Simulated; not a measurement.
Results of a calculation; reference values are marked as such.
Question: Excited configurations of Ra+: one electron is placed in a higher orbital outside [Rn]. The ground configuration is [Rn] 7s1. Level of theory: Dirac Kohn-Sham, PBE, spin-unpolarised, spherical densities, point nucleus; open shells are shared between the two j in proportion to 2j + 1 (a radial shooting solver on a logarithmic mesh with Libxc functionals). Excitation = E - E(ground); binding = E(ion) - E, where the ion is the core of charge +2; n* = 2/sqrt(2 binding) in atomic units, and the quantum defect is n - n*. Eigenvalue and <r> are those of j = l + 1/2.

outer orbital  excitation (eV)  binding (eV)     n*  quantum defect  eigenvalue (eV)  <r> (bohr)
5f                       5.478         4.652  3.420           1.580           -2.272       5.274
7p                       2.997         7.133  2.762           4.238           -5.179       5.773
7d                       5.847         4.284  3.564           3.436           -3.224       8.585
7f                       7.915         2.216  4.956           2.044           -1.694       16.15

Estimate the row for 6d.

Answer: excitation (eV) 1.643; binding (eV) 8.487; n* 2.532; quantum defect 3.468; eigenvalue (eV) -5.399; <r> (bohr) 3.763. The Delta-SCF ionisation energy is 10.130 eV (NIST Atomic Spectra Database: 10.147 eV, measured). Self-interaction in the functional shifts the binding energies and quantum defects, so they are the method's values and not measured ones. Spin polarisation and multiplet splitting are left out, so open shells lie too high by an amount that depends on their filling.

Beside tabulated values, note that spin-unpolarised runs miss the spin-polarisation part of the exchange energy of open shells.

Cost: 7 timed runs behind this needed 0.16 to 0.24 s of wall time each (median 0.19 s), on one thread (processor not recorded).
